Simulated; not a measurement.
Results at the PBE0-D4/def2-TZVP geometry: LUMO energy (PBE0/def2-TZVPP) -1.32 eV; LUMO energy (ωB97M-V/def2-TZVPP) 0.59 eV; size of the dipole moment (PBE/def2-TZVPP) 2.55 D.

Each molecule was computed in one conformer, which needn't be the lowest.

Question: Which molecule gave them?
A. `FC[SiH2][AlH][Cl]`
B. `CC([SiH3])BCl`
C. `C=C([SiH3])S`
D. `BC[SiH](C)Cl`

Answer: D. The others give `CC([SiH3])BCl`: -1.35, 0.59, 1.50; `C=C([SiH3])S`: -0.55, 1.53, 1.08; `FC[SiH2][AlH][Cl]`: -0.91, 0.80, 3.32.

Wall time of a run on species here: PBE0-D4/def2-TZVP vibrational analysis, 2.9 min. It ran on 2 threads of Arm Neoverse V2. Shared host; development build.
